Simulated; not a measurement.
C$_{4}$H$_{12}$BN$_{2}$, charge +1, singlet, geometry from GFN2-xTB (a state made from the parent by changing its charge); WB97X/STO-3G run with an electronic-structure code.

The input:
Input:
```yaml
crystal:
  periodic: [false, false, false]
  atoms:
    - {symbol: C, position_ang: [2.01675886, 0.23151168, 1.38294083]}
    - {symbol: N, position_ang: [1.32234324, -0.02205322, 0.12666687]}
    - {symbol: C, position_ang: [2.23379594, -0.30239981, -0.97578143]}
    - {symbol: B, position_ang: [0.00000000, 0.00000000, -0.00000000]}
    - {symbol: N, position_ang: [-1.32234324, 0.02205322, -0.12666687]}
    - {symbol: C, position_ang: [-2.08024947, 1.21961586, -0.46748114]}
    - {symbol: C, position_ang: [-2.17030533, -1.14872773, 0.06032174]}
    - {symbol: H, position_ang: [2.68147743, 1.08821617, 1.26584784]}
    - {symbol: H, position_ang: [1.30842488, 0.43639747, 2.18144032]}
    - {symbol: H, position_ang: [2.61577666, -0.63962242, 1.65090944]}
    - {symbol: H, position_ang: [1.68350291, -0.48629500, -1.89484443]}
    - {symbol: H, position_ang: [2.90123465, 0.54761311, -1.12243654]}
    - {symbol: H, position_ang: [2.83553388, -1.18022548, -0.73737493]}
    - {symbol: H, position_ang: [-2.63374307, 1.05025871, -1.39185504]}
    - {symbol: H, position_ang: [-1.41814776, 2.07140480, -0.59936580]}
    - {symbol: H, position_ang: [-2.79208370, 1.43977688, 0.32896425]}
    - {symbol: H, position_ang: [-1.57378004, -2.02150728, 0.31276991]}
    - {symbol: H, position_ang: [-2.72492761, -1.34776757, -0.85743715]}
    - {symbol: H, position_ang: [-2.88326824, -0.95824940, 0.86338214]}
basis:
  gaussian:
    orbitals: STO-3G
hamiltonian:
  xc: {name: wB97X}
total_charge: 1
accuracy: high
```

### Question
Predict the main parts of the log of this run.

### Answer

```
Functional definition: wB97X
1055 factors; integrals over basis functions are off by at most 3.7e-9 eV
371 factors; integrals over basis functions are off by at most 1.3e-9 eV
mean field evaluation 1: about -7895.7989 eV, gradient 1.9e1 eV
mean field evaluation 2: about -7896.7241 eV, gradient 1.4e1 eV
mean field evaluation 4: about -7897.1693 eV, gradient 5.7e-1 eV
mean field evaluation 8: about -7897.0559 eV, gradient 6.9e-3 eV
mean field evaluation 16: about -7897.0559 eV, gradient 1.8e-7 eV
mean field -7897.05593451 eV, -290.2114527764 hartree, gradient 3.8e-8 eV, S^2 0.000000; 0 other end points of the search recorded, 0 dependent functions left out
reference -7897.05593160 eV, -290.2114526697 hartree; 27, 27 occupied and 20, 20 virtual orbitals, 1055 factors
Total energy: -7897.05593160 eV, -290.2114526697 hartree
```
